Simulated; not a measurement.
Candidate structures and what became of them. C2H6F2Si, drawn as C[Si](C)(F)F. Multiplicity 1 throughout.

Atoms are numbered as in this geometry, which each start damages in one way:

```xyz
11

C      1.4424    -0.5807    -0.1748
Si     0.0555     0.6641    -0.2814
C     -1.4968    -0.0702     0.4506
F      0.4792     2.0524     0.5766
F     -0.2189     1.0629    -1.8965
H      1.1633    -1.4941    -0.7391
H      2.3649    -0.1444    -0.6098
H      1.6226    -0.8432     0.8879
H     -2.3210     0.6696     0.3873
H     -1.7752    -0.9837    -0.1139
H     -1.3159    -0.3327     1.5132
```
Charge 0, spin multiplicity 1.

The numbers are results of PBE0/def2-TZVP, restricted as run, not measurements.

```json
[
 {"": "A", "start": "bond Si2-F4 stretched by 0.9 A", "first stationary point": "minimum", "final structure": "same bonds", "point group": "C2v", "ΔE (kcal/mol)": "0.0"},
 {"": "B", "start": "all coordinates scaled by 1.40", "first stationary point": "minimum", "final structure": "same bonds", "point group": "C2v", "ΔE (kcal/mol)": "0.0"},
 {"": "C", "start": "every atom displaced at random, sigma 0.10 A", "first stationary point": "minimum", "final structure": "same bonds", "point group": "C2v", "ΔE (kcal/mol)": "0.0"},
 {"": "D", "start": "positions of C1 and Si2 exchanged", "first stationary point": "minimum", "final structure": "CC(F)(F)[SiH3]", "point group": "Cs", "ΔE (kcal/mol)": "114.9"},
 {"": "E", "start": "all coordinates scaled by 0.85", "first stationary point": "minimum", "final structure": "same bonds", "point group": "C2v", "ΔE (kcal/mol)": "0.0"},
 {"": "F", "start": "bond C3-H9 stretched by 1.4 A", "first stationary point": "minimum", "final structure": "same bonds", "point group": "C2v", "ΔE (kcal/mol)": "0.0"}
]
```

ΔE is the electronic energy of the final structure above the lowest one found. Bonds are judged by distance (1.2 times the sum of covalent radii, 1.32 for bridging hydrogen, 1.5 where pieces are held stiffly; atoms across a flat four-ring of two O, N, S or halogen bridges, and doubly bridged s-block atoms, are not joined). These are local relaxations, not a global search.
